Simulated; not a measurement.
Q: Coherent X-ray form factor from a spherical all-electron density. Method: Dirac Kohn-Sham, LDA (Slater exchange, Perdew-Wang correlation), spin-unpolarised, spherical densities, point nucleus; computed with a radial shooting solver on a logarithmic mesh with Libxc functionals.

sin(theta)/lambda (1/angstrom),f0 (electrons)
0.05,83.187
0.1,80.912
0.15,77.590
0.2,73.719
0.25,69.721
0.3,65.860
0.4,58.925
0.5,53.005
0.6,47.896
0.8,39.653
1,33.402
1.25,27.307
1.5,22.572
2,16.647

The species is in the configuration that NIST lists as its ground one. Which atom or ion scatters so?

A: The radium ion Ra4+, [Hg] 6p4. Extrapolating in s^2 from the first two rows gives f0(0) = 83.9, near the electron count 84; among species with that count, the fall with angle is slower the higher Z, and the table is that of Z = 88; from so few rows the species is fixed only to a neighbour or two.

Cost: the run behind this took 0.16 s of wall time on one thread (processor not recorded).
